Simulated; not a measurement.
Species: Hs2+. Configuration: [Rn] 5f14 6d4.75 7s1 7p0.25 (fractional occupations, a model configuration). Calculated with a radial shooting solver on a logarithmic mesh with Libxc functionals: Dirac Kohn-Sham, exchange-only PBE, spin-unpolarised, spherical densities, finite nucleus; open shells are shared between the two j in proportion to 2j + 1; Fermi nuclear charge, rms radius 5.97 fm (estimated from 0.836 A^(1/3) + 0.57 fm).

Normalised radial functions P(r) = r R(r) (large component), r in bohr:

r            7s1/2    7p1/2    7d5/2
0.0006479   0.0383   0.0081   0.0000
0.0007664   0.0419   0.0092   0.0000
0.0009066   0.0456   0.0104   0.0000
0.001064    0.0492   0.0118   0.0000
0.001259    0.0530   0.0135   0.0000
0.001489    0.0567   0.0154   0.0000
0.001761    0.0602   0.0176   0.0000
0.002083    0.0633   0.0201   0.0000
0.002464    0.0658   0.0230   0.0000
0.002915    0.0674   0.0264   0.0001
0.003449    0.0677   0.0304   0.0001
0.004079    0.0664   0.0348   0.0002
0.004787    0.0632   0.0397   0.0003
0.005663    0.0572   0.0454   0.0005
0.006699    0.0482   0.0516   0.0008
0.007925    0.0357   0.0583   0.0012
0.009374    0.0196   0.0651   0.0018
0.01109     0.0001   0.0715   0.0028
0.01312    -0.0222   0.0768   0.0043
0.01552    -0.0458   0.0800   0.0064
0.01836    -0.0684   0.0797   0.0094
0.02154    -0.0859   0.0747   0.0133
0.02548    -0.0961   0.0630   0.0188
0.03014    -0.0935   0.0434   0.0259
0.03566    -0.0747   0.0156   0.0346
0.04218    -0.0384  -0.0189   0.0444
0.0499      0.0123  -0.0560   0.0543
0.05903     0.0685  -0.0888   0.0624
0.06982     0.1153  -0.1076   0.0659
0.0826      0.1346  -0.1026   0.0616
0.09693     0.1137  -0.0701   0.0476
0.1147      0.0468  -0.0087   0.0212
0.1356     -0.0506   0.0663  -0.0145
0.1604     -0.1426   0.1288  -0.0526
0.1898     -0.1833   0.1485  -0.0816
0.2245     -0.1390   0.1054  -0.0886
0.2656     -0.0136   0.0049  -0.0652
0.3142      0.1416  -0.1159  -0.0128
0.3717      0.2449  -0.1994   0.0540
0.4361      0.2308  -0.1973   0.1089
0.5159      0.0851  -0.0952   0.1330
0.6103     -0.1357   0.0746   0.1083
0.722      -0.3246   0.2397   0.0375
0.854      -0.3844   0.3261  -0.0600
1.01       -0.2750   0.2911  -0.1566
1.195      -0.0270   0.1374  -0.2263
1.414       0.2788  -0.0930  -0.2506
1.672       0.5497  -0.3388  -0.2215
1.962       0.7103  -0.5323  -0.1456
2.322       0.7485  -0.6523  -0.0242
2.746       0.6667  -0.6704   0.1242
3.249       0.5108  -0.5977   0.2770
3.843       0.3370  -0.4664   0.4076
4.546       0.1892  -0.3164   0.4870
5.377       0.0882  -0.1827   0.4925
6.361       0.0330  -0.0874   0.4242
7.525       0.0096  -0.0337   0.3100
8.831       0.0023  -0.0108   0.1956
10.45       0.0004  -0.0025   0.1001
12.36       0.0000  -0.0004   0.0413
14.62       0.0000  0.0000   0.0133
17.29       0.0000  0.0000   0.0032

7s1/2: eigenvalue -23.383 eV, 6 radial nodes at r = 0.0111, 0.0480, 0.125, 0.270, 0.552, 1.21 bohr, <r> = 2.51 bohr, 90 % of the charge inside 3.60 bohr. 7p1/2: eigenvalue -16.564 eV, 5 radial nodes at r = 0.0386, 0.117, 0.267, 0.569, 1.33 bohr, <r> = 2.98 bohr, 90 % of the charge inside 4.31 bohr. 7d5/2 (empty): eigenvalue -6.832 eV, 4 radial nodes at r = 0.127, 0.325, 0.772, 2.39 bohr, <r> = 5.49 bohr, 90 % of the charge inside 7.86 bohr.

Timing: the calculation behind this took 0.22 s on one thread of Arm Neoverse V2. The host was shared with other jobs.
